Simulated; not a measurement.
Reaction (ligand exchange at the Si–N bond): `C#C[SiH2]N` + H–F → `C#C[SiH2]F` + NH₃

Program: an electronic-structure code. Geometries: PBE0-D4/def2-TZVP. ΔE: electronic, gas phase. CCSD(T)/CBS adds triple-zeta CCSD(T) − MP2 to the extrapolated MP2 energy (def2 sets, frozen cores). This one scheme is used for every species. One conformer a species, not always the lowest.

```tsv
species	SCS-MP2/def2-QZVPP energy (Eh)
`C#C[SiH2]N`	-422.77568
H–F	-100.36288
`C#C[SiH2]F`	-466.69169
NH₃	-56.47914
```

Problem. Work out ΔE.

Solution. ΔE = (-466.69169) + (-56.47914) − (-422.77568) − (-100.36288) = -0.03227 Eh = -84.7 kJ/mol. CCSD(T)/CBS gives -81.5 kJ/mol.

Largest T1 diagnostic among the species: 0.012.

Leaving LDA and LC-ωPBE aside and taking each functional with its dispersion term where it has one, the values, not all of them listed here, spread over 16.7 kJ/mol, from B97M-V to revPBE-D4. LDA lies +7.7 kJ/mol from PBE without D4. In def2-TZVPP, CCSD(T) changes the Hartree–Fock value by +13.1 kJ/mol (the triples alone add +1.8 kJ/mol) and MP2 changes it by +15.3 kJ/mol. The D4 term adds +5.1 kJ/mol with B3LYP and +2.8 kJ/mol with PBE0; it sums over pairs of atoms, weighted by their polarisabilities, and B3LYP, whose exchange is more repulsive, gets the larger term.

B3LYP here is the variant with VWN-RPA as its local correlation; programs differ in this.

Wall-clock times of runs on species here (2 to 9 atoms): revPBE-D4/def2-TZVPP single point (4 runs), 0.15 to 2.9 s each; PBE0-D4/def2-TZVP vibrational analysis (4 runs), 1.2 s to 4.4 min each. They ran on 2 threads of AMD EPYC 7R13 or Intel Xeon Platinum 8259CL (where recorded). Some hosts were shared with other jobs. The program was a development build.
